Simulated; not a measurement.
Reaction (redistribution): `C[Si](F)(F)[SiH3]` + `[F][In]([F])[SeH]` → `F[SiH](F)[SiH3]` + `C[Se][In]([F])[F]`

Computed with an electronic-structure code on PBE0-D4/def2-TZVP structures; ΔE is electronic, products minus reactants. CCSD(T)/CBS is the MP2 limit (def2-TZVPP, def2-QZVPP) plus CCSD(T) − MP2 in def2-TZVPP, frozen cores. DFT in def2-TZVPP. Elements past krypton have def2 core potentials. For In, Se outer-core shells are correlated without core-valence functions, which leaves a few kJ/mol of doubt a bond. Scalar relativity is left out up to krypton. One conformer a species, not always the lowest.

`C[Si](F)(F)[SiH3]`:

Z-matrix (Å, degrees):
```
C
Si 1 1.847
H 1 1.093 2 110.8
H 1 1.093 2 110.2 3 119.9
H 1 1.092 2 110.8 3 -120.3
F 2 1.598 1 108.6 3 -177.3
F 2 1.598 1 108.6 3 -62.5
Si 2 2.345 1 116.4 3 60.1
H 8 1.488 2 109.6 1 59.6
H 8 1.488 2 109.6 1 -59.5
H 8 1.486 2 110.4 1 -180.0
```

`[F][In]([F])[SeH]`:

```xyz
5

F     1.868    0.185    0.916
In    0.213    0.585   -0.003
F     0.078    2.465   -0.428
Se   -1.495   -1.096   -0.553
H    -0.664   -2.139    0.068
```

`F[SiH](F)[SiH3]`:

Z-matrix (Å, degrees):
```
Si
F 1 1.593
Si 1 2.342 2 109.5
F 1 1.593 2 107.0 3 118.6
H 1 1.482 2 107.3 3 -126.5
H 3 1.486 1 109.0 2 178.9
H 3 1.485 1 110.0 2 58.5
H 3 1.486 1 109.1 2 -61.9
```

`C[Se][In]([F])[F]`:

Cartesian coordinates in Å:
```
C 0.463 -1.448 -0.209
Se -0.958 -0.436 -1.113
In -0.673 1.674 0.109
F 0.685 1.831 1.490
F -1.646 3.333 -0.084
H 0.257 -1.534 0.854
H 0.440 -2.434 -0.670
H 1.431 -0.986 -0.377
```

```csv
level,ΔE (kJ/mol)
LDA (SPW92),72.4
PBE-D4,63.9
BHLYP-D4,65.4
PBE0,66.8
```

(1) What does CCSD(T)/CBS give? (Best estimate.)

Largest T1 diagnostic among the species: 0.015.

Answers

(1) Computed: +63.6 kJ/mol. The listed levels differ from it by 8.8, 0.3, 1.8, 3.2 kJ/mol.

From BLYP to BHLYP (50 % exact exchange), in def2-TZVPP and without D4, ΔE moves by +7.2 kJ/mol. Leaving LDA and LC-ωPBE aside and taking each functional with its dispersion term where it has one, the values, not all of them listed here, spread over 13.5 kJ/mol, from BLYP-D4 to B97M-V. LDA lies +9.0 kJ/mol from PBE without D4. At CCSD(T), def2-SVP lies +6.3 kJ/mol from the extrapolated value and def2-TZVPP +0.1 kJ/mol.

CCSD(T)/CBS has its own doubt, a few kJ/mol and more with outer-core shells, so smaller differences from it don't rank the levels.

Wall-clock times of runs on species here (5 to 11 atoms): BLYP-D4/def2-TZVPP single point (4 runs), 1.9 to 2.3 s each on 2 to 4 threads; LC-wPBE/def2-TZVPP single point (2 runs), 2.4 to 2.6 s each on 2 to 4 threads; BHLYP-D4/def2-TZVPP single point (4 runs), 3.1 to 3.3 s each on 2 to 4 threads; CCSD(T)/def2-QZVPP single point, 15 s on one NVIDIA H100 GPU, with 2 threads; PBE0-D4/def2-TZVP relaxation (4 runs), 18 to 72 s each on 2 to 4 threads; CCSD(T)/def2-TZVPP single point (4 runs), 3.9 s to 4.2 min each on 2 to 4 threads, plus one NVIDIA H100 GPU for one of the runs. They ran on various AMD EPYC and Arm Neoverse processors (where recorded). Some hosts and some GPUs were shared with other jobs. The program was a development build.
